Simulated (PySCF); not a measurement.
Computed structure and properties of [Eu(CN)3]−

System: [Eu(CN)3]− (singlet in the valence; each metal's 4f electrons, 7 of them, lie in its core potential, out of spins and levels); start: template (D3h). Method: PySCF 2.14.0, RKS PBE0, Eu lcecp-0-SVP with ECP53, C def2-SVP, N def2-SVP; non-relativistic Hamiltonian with scalar-relativistic core potentials where named; density fitting; no spin-orbit coupling.

Input of the relaxation:

```python
mol = gto.M(atom='''
Eu     0.00000    -0.00000     0.00000
C      2.62672     0.00001    -0.00000
N      3.79675     0.00001    -0.00000
C     -1.31337     2.27480    -0.00000
N     -1.89839     3.28808    -0.00000
C     -1.31335    -2.27481     0.00000
N     -1.89836    -3.28809     0.00000''',
    basis={'Eu': 'lcecp-0-SVP', 'C': 'def2-SVP', 'N': 'def2-SVP'},
    ecp={'Eu': 'lcecp-0-SVP'},
    charge=-1, spin=0)
mf = dft.RKS(mol, xc='PBE0')
mf.grids.atom_grid = (50, 194)  # f atoms: unpruned, at least (60, 302)
mf = mf.density_fit()  # fitting sets: Eu AutoAux, C def2-universal-JKFIT, N def2-universal-JKFIT
mf.conv_tol = 1e-08; mf.max_cycle = 55
mf.kernel(dm0)  # dm0: converged density of the start geometry
# quasi-Newton relaxation in Cartesian coordinates to a largest gradient under 0.00045 Eh/bohr, steps kept in the point group
```

Run from Python with OMP_NUM_THREADS=2; the lines above give its settings. Where DIIS fails, smearing, a level shift and second-order steps follow.
It took 20 s on 2 threads of Arm Neoverse N1 (shared host), from the converged density of the start.

Course of the relaxation:

| step | energy above end (eV) | largest force component within the symmetry (eV/Å) |
| --- | --- | --- |
| 0 | 0.0001 | 0.087 |
| 1 | 0.0001 | 0.090 |
| 2 | 0.0000 | 0.002 |

Relaxed geometry (D3h):

```xyz
7

Eu    0.0000    0.0000    0.0000
C     2.6275    0.0000    0.0000
N     3.7969    0.0000    0.0000
C    -1.3138    2.2755    0.0000
N    -1.8984    3.2882    0.0000
C    -1.3137   -2.2755    0.0000
N    -1.8984   -3.2882    0.0000
```

```csv
contact,Å
Eu1–C2 (CN),2.628
Eu1–C4 (CN),2.628
Eu1–C6 (CN),2.628
```

On the finer grid (75, 302):

The HOMO is not given (4f levels lie in the core), the LUMO is not given (4f levels lie in the core) and the dipole about the centre of mass is 0.00 D. The set of Mulliken populations of Eu1 outside the core potential is s 2.26, p 6.28, d 0.63, f 0.02 and the D3(BJ) dispersion energy (not in the energies) is -0.140 eV.

```
atom  Mulliken (e)  Löwdin (e)  spin (e)
 Eu1          0.82        0.46      0.00
  C2         -0.33       -0.32      0.00
  N3         -0.27       -0.16      0.00
  C4         -0.33       -0.32      0.00
  N5         -0.27       -0.16      0.00
  C6         -0.33       -0.32      0.00
  N7         -0.27       -0.16      0.00
```

The 4f levels lie in the core potential and are missing. Their spin isn't counted.

On the grid (50, 194), as all that follows. Harmonic modes: a minimum within the noise of the softest modes; lowest 37 cm⁻¹ (negative: unstable), highest 2259 cm⁻¹, zero-point energy 0.524 eV.

Taking off one CN (charge -1, singlet; the rest: singlet) in vacuum, both parts rigid, costs 3.61 eV; the small basis without counterpoise inflates it.

Rigid scan of CN along the line from its metal:

```json
{"distance to C2 (Å)": "2.33", "energy (eV)": "0.355"}
{"distance to C2 (Å)": "2.43", "energy (eV)": "0.140"}
{"distance to C2 (Å)": "2.53", "energy (eV)": "0.031"}
{"distance to C2 (Å)": "2.63", "energy (eV)": "0.000"}
{"distance to C2 (Å)": "2.73", "energy (eV)": "0.024"}
{"distance to C2 (Å)": "2.83", "energy (eV)": "0.087"}
{"distance to C2 (Å)": "3.03", "energy (eV)": "0.282"}
{"distance to C2 (Å)": "3.33", "energy (eV)": "0.646"}
{"distance to C2 (Å)": "3.73", "energy (eV)": "1.123"}
{"distance to C2 (Å)": "4.23", "energy (eV)": "1.624"}
```

One start shape was tried, so this needn't be the lowest isomer.

An lcecp potential fixes the number of 4f electrons, so in runs with it no electron can move into or out of that shell.
